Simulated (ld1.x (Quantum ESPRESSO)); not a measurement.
## Plane-wave convergence, TM semilocal potential for einsteinium

Es (Z = 99), norm-conserving Troullier–Martins (semilocal form), made with ld1.x (Quantum ESPRESSO) 7.5 (PBEsol, scalar-relativistic). Core [Xe] 4f14 5d10, reference 5f11 6s2 6p6 6d0 7s1 7p0 (charge +1). Waves: 6s (bound): rc 2.25 bohr; 6d (bound, empty): rc 4.15 bohr; 5f (bound): rc 1.15 bohr; 6p (bound): rc 2.40 bohr. Local part: the p channel. Core correction: none.

Occupied shells without a wave of their own: 7s. They enter only through the test configuration that unscreens the potential.

The pseudo-atom Hamiltonian at the reference potential is diagonalised in spherical Bessel functions j_l(qr) that vanish at 20 bohr, with q² up to the cutoff. All-electron valence levels (Ry): 6s -4.7802, 7s -0.6946, 6d -0.4666, 5f -0.8300, 6p -2.3048, 7p -0.3716.

Q: How do the lowest levels (Ry) of each channel move with the cutoff, and are there ghosts?

A:

```csv
cutoff (Ry),s #1,s #2,d #1,f #1,p #1,p #2,Σ f·Δε (mRy)
8,-4.7490,-0.8780,-0.4648,-0.0705,-2.2619,-0.3700,8855.8
18,-4.7832,-0.9247,-0.4702,-0.0711,-2.3089,-0.3834,8451.8
30,-4.7858,-0.9295,-0.4703,-0.0720,-2.3108,-0.3836,8421.3
50,-4.7871,-0.9301,-0.4703,-0.0793,-2.3108,-0.3836,8337.1
80,-4.7871,-0.9301,-0.4703,-0.4945,-2.3108,-0.3836,3770.1
120,-4.7871,-0.9301,-0.4703,-0.7929,-2.3108,-0.3836,487.5
180,-4.7871,-0.9301,-0.4703,-0.8367,-2.3108,-0.3836,6.1
300,-4.7871,-0.9301,-0.4703,-0.8372,-2.3108,-0.3836,0.2
400,-4.7871,-0.9301,-0.4703,-0.8372,-2.3108,-0.3836,0.0
```

Result: no extra level below or beside the all-electron valence levels (s, d, f, p tested); the semilocal form is local in each channel, so this says nothing of the separable form that plane-wave codes build from it; 10 mRy is reached at 180 Ry and 1 mRy at 230 Ry.

The potential misses its own reference levels by up to 3.2 eV, so it is not fit for use. No test is counted, since the test run did not reproduce the reference configuration.

Run time: the calculation behind this needed 5.6 s of wall time on one thread (processor not recorded).
